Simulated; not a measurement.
A set of 12 reactions (group exchange), with CCSD(T)/CBS values in kJ/mol:

| reaction | ΔE |
| --- | --- |
| `C=[N][GaH2]` + `C[Si](C)(C)O` → `C[Si](C)(C)[GaH2]` + `C=NO` | 299.6 |
| `C[O][In]([F])[Cl]` + `CC(C)(C)N` → `C[C](C)(C)[In]([F])[Cl]` + `CON` | 184.5 |
| `B[CH2][GeH2][SeH]` + CH₄ → `B[CH2][GeH2][CH3]` + H₂Se | 75.8 |
| `C[SiH2]BCCl` + `NC=O` → `NC(=O)CCl` + `B[SiH2]C` | 35.0 |
| `[CH3][AlH][SnH2][SiH3]` + `FCCl` → `F[CH2][SnH2][SiH3]` + `[CH3][AlH][Cl]` | -144.6 |
| `FC[S][AlH2]` + `C#CC#CC` → `C#CC#[C][AlH2]` + `CSCF` | 79.8 |
| `N=[C](O)[AlH][SH]` + SiH₄ → `[SiH3][AlH][SH]` + `N=CO` | -19.2 |
| `N[CH2][Al]([OH])[OH]` + `CC` → `C[CH2][Al]([OH])[OH]` + CH₃NH₂ | -8.3 |
| `FB([SiH3])[SeH]` + `CBC` → `CBC[SeH]` + `FB[SiH3]` | 105.1 |
| `OB(F)Br` + `C#C` → `C#CB(O)F` + HBr | 28.4 |
| `BC=C(N)C=N` + BH₃ → `B/C=C(/B)N` + `C=N` | -23.4 |
| `[GaH2][SnH3]` + `C=C` → `C=[CH][SnH3]` + `[GaH3]` | 77.1 |

Computed with an electronic-structure code on PBE0-D4/def2-TZVP structures; ΔE is electronic, products minus reactants. CBS: MP2 limit from def2 TZ/QZ plus the TZ coupled-cluster correction, frozen cores. This one scheme is used for every species. Functionals use def2-TZVPP. B3LYP here is the variant with VWN-RPA as its local correlation; programs differ in this. Elements past krypton have def2 core potentials. For Br, Ga, Ge, In, Se, Sn outer-core shells are correlated without core-valence functions, which leaves a few kJ/mol of doubt a bond. Scalar relativity is left out up to krypton. Each species was taken in one conformer, which may not be the lowest. Close contacts that the SMILES don't draw, and that count in the energies: Cl···B 2.17 Å in `C[SiH2]BCCl`; Al···F 2.00 Å in `FC[S][AlH2]`; Se···B 2.35 Å in `CBC[SeH]`.

Task: Give the mean, mean absolute and largest difference (level minus CCSD(T)/CBS, kJ/mol) for: PBE0-D4, ωB97X-V, B2PLYP, PBE, PBE0, B3LYP, HF/def2-TZVPP, MP2/def2-TZVPP, CCSD/def2-TZVPP, CCSD(T)/def2-TZVPP, HF/def2-QZVPP, SCS-MP2/def2-QZVPP, HF/CBS(def2), CCSD/CBS(def2). (An estimate is asked.)

Result: Computed: 
| level | mean | mean absolute | largest |
| --- | --- | --- | --- |
| PBE0-D4 | -1.8 | 6.9 | -26.0 |
| ωB97X-V | -1.4 | 3.4 | -12.6 |
| B2PLYP | 0.0 | 2.1 | 3.6 |
| PBE | -4.1 | 9.9 | -38.4 |
| PBE0 | -2.1 | 6.7 | -23.9 |
| B3LYP | -1.8 | 5.0 | -9.4 |
| HF/def2-TZVPP | 2.2 | 10.6 | -29.3 |
| MP2/def2-TZVPP | 1.9 | 4.6 | 15.2 |
| CCSD/def2-TZVPP | -1.1 | 1.9 | -5.4 |
| CCSD(T)/def2-TZVPP | -1.3 | 1.9 | -5.3 |
| HF/def2-QZVPP | 2.4 | 11.0 | 30.3 |
| SCS-MP2/def2-QZVPP | 1.0 | 4.1 | 14.1 |
| HF/CBS(def2) | 2.4 | 11.0 | 30.7 |
| CCSD/CBS(def2) | 0.3 | 1.9 | -5.1 |

The largest T1 diagnostic in the set is 0.017, for `C=[N][GaH2]` (customary mark 0.02).

CCSD(T)/CBS is a level of theory with its own doubt, and the functionals carry their triple-zeta basis error, so these figures describe this set and don't rank the functionals.

Wall-clock times of runs on species here (2 to 16 atoms): PBE0-D4/def2-TZVPP single point (48 runs), 0.25 to 9 s each on 2 to 4 threads, plus one NVIDIA H100 GPU for 2 of the runs; CCSD(T)/def2-QZVPP single point (14 runs), 4.6 s to 9.2 min each on 2 to 4 threads, plus one NVIDIA H100 GPU for 2 of the runs; MP2/def2-QZVPP single point (33 runs), 4.9 to 43 s each on 2 to 4 threads, plus one NVIDIA H100 GPU for 3 of the runs; PBE0-D4/def2-TZVP vibrational analysis (38 runs), 1.7 s to 5.1 min each on 2 to 4 threads, plus one NVIDIA H100 GPU for 2 of the runs. They ran on various AMD EPYC, Arm Neoverse and Intel Xeon processors (where recorded). Some hosts and some GPUs were shared, so the times are rough. The program was a development build.
